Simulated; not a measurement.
Ideal-gas functions of `[F][Al]1[NH]C[S]1` at 800 K and 1 bar, from a frequency run at PBE0-D4/def2-TZVP.

Molar mass 107.09 g/mol, point group Cs (symmetry number 1), electronic degeneracy 1, moments of inertia 82.7, 201.411, 280.888 u Å². Harmonic wavenumbers (cm⁻¹, unscaled): 166, 190, 256, 365, 385, 533, 676, 793, 941, 960, 1046, 1169, 1174, 1327, 1505, 3039, 3088, 3674.

Use S(trans) = R[1.5 ln M + 2.5 ln T − 1.1517]; rotational temperatures θ = 24.2544 K / I; S(rot) = R[ln(√π/σ · √(T³/θAθBθC)) + 1.5]; for each mode x = 1.438777 ν̃/T, S = R[x/(eˣ − 1) − ln(1 − e⁻ˣ)] and H = RT x/(eˣ − 1); 1 cm⁻¹ = 0.0119627 kJ/mol; R = 8.31446 J/(mol·K).

**Question.** By hand: the entropy, in J/(mol·K).

**Answer.** Translation 187.7. Rotation: θ = 0.2933, 0.1204, 0.0863 K, giving 124.7. Vibration, mode by mode: 18.40, 17.28, 14.84, 11.96, 11.53, 8.98, 7.18, 6.03, 4.87, 4.74, 4.19, 3.52, 3.49, 2.81, 2.18, 0.23, 0.21, 0.09, in all 122.5. Electronic 0.0. Sum 434.9 J/(mol·K).

**Question.** By hand: H − E and G − E in kJ/mol, counted from the electronic energy.

**Answer.** Zero-point energy ½ × 21287 × 0.0119627 = 127.3; thermal vibration 50.6; translation, rotation and pV give 4 RT = 26.6. H − E = 204.5 kJ/mol, and G − E = 204.5 − 800 × 434.9/1000 = -143.4 kJ/mol.

Vibration gives 28 % of the entropy.

Wall-clock times of runs on this molecule (8 atoms): PBE0-D4/def2-TZVP relaxation, 37 s; PBE0-D4/def2-TZVP vibrational analysis, 2.7 min. They ran on 2 threads of Arm Neoverse V2. The hosts were shared, and the program was a development build.
